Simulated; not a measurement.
Consider the substitution at a C–Si bond: `C=C[Si](N)(N)F` + `BNC` → `BN(C)C=C` + `N[SiH](N)F`.

Calculated with an electronic-structure code (gas phase, PBE0-D4/def2-TZVP geometries, no zero-point term in ΔE). CCSD(T)/CBS adds triple-zeta CCSD(T) − MP2 to the extrapolated MP2 energy (def2 sets, frozen cores). Each species was taken in one conformer, which may not be the lowest.

```csv
species,CCSD(T)/CBS(def2) energy (Eh)
`C=C[Si](N)(N)F`,-578.73206
`BNC`,-121.18426
`BN(C)C=C`,-198.47223
`N[SiH](N)F`,-501.43075
```

Task: Work out ΔE.

Result: ΔE = (-198.47223) + (-501.43075) − (-578.73206) − (-121.18426) = 0.01334 Eh = +35.0 kJ/mol.

Largest T1 diagnostic among the species: 0.013.

In def2-TZVPP, CCSD(T) changes the Hartree–Fock value by −3.6 kJ/mol (the triples alone add −1.6 kJ/mol) and MP2 changes it by −7.4 kJ/mol.

Wall-clock times of runs on species here: PBE0-D4/def2-TZVP vibrational analysis (3 runs), 28 s to 2.3 min each. They ran on 2 to 4 threads of Arm Neoverse V2 or Intel Xeon Platinum 8488C (where recorded). Some shared hosts; development build.
